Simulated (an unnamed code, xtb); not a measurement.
One start, two levels: [Al(OSiH3)2]+ (intended: SMILES [SiH3][O][Al+][O][SiH3]), bond Si3-H5 stretched by 0.5 A.

```xyz
11

Al     0.0321     0.0652     0.0037
O      0.2113    -0.3417     1.5537
Si     0.3707    -0.7844     3.2442
H      1.6418    -0.1502     3.5779
H      0.3712    -2.7363     3.0965
H     -0.8279    -0.1744     3.8096
O     -0.1569     0.4496    -1.5481
Si    -0.3823     0.8692    -3.2345
H      0.1842    -0.3137    -3.8820
H      0.3927     2.1044    -3.3412
H     -1.8365     1.0125    -3.2792
```
Charge +1, spin multiplicity 1.

With GFN2-xTB in xtb 6.7.1 the first stationary point (very flat minimum (lowest mode 9i cm⁻¹; its symmetry is not resolved)) lies 22.1 kcal/mol below the start; the intended bonds are there; point group D3.

What does B3LYP (VWN5)/def2-TZVP, restricted (unnamed code) give from the same start?

The same connectivity: the first stationary point (very flat minimum (lowest mode 3 cm⁻¹; its symmetry is not resolved)) lies 31.5 kcal/mol below the start; the intended bonds are there; point group D3.
Bonds (Å): Al1–O2 1.611, Al1–O7 1.611, O2–Si3 1.704, Si3–H4 1.472, Si3–H5 1.472, Si3–H6 1.472, O7–Si8 1.704, Si8–H9 1.472, Si8–H10 1.472, Si8–H11 1.472; angles (°): O2–Al1–O7 180.0, Al1–O2–Si3 180.0, O2–Si3–H4 105.9, O2–Si3–H5 105.9, O2–Si3–H6 105.9, H4–Si3–H5 112.8, H4–Si3–H6 112.8, H5–Si3–H6 112.8, Al1–O7–Si8 179.9, O7–Si8–H9 105.9, O7–Si8–H10 105.9, O7–Si8–H11 105.9, H9–Si8–H10 112.8, H9–Si8–H11 112.8 (the first ones only).  Bonds are judged by distance (1.2 times the sum of covalent radii, 1.32 for bridging hydrogen, 1.5 where pieces are held stiffly; atoms across a flat four-ring of two O, N, S or halogen bridges, and doubly bridged s-block atoms, are not joined).
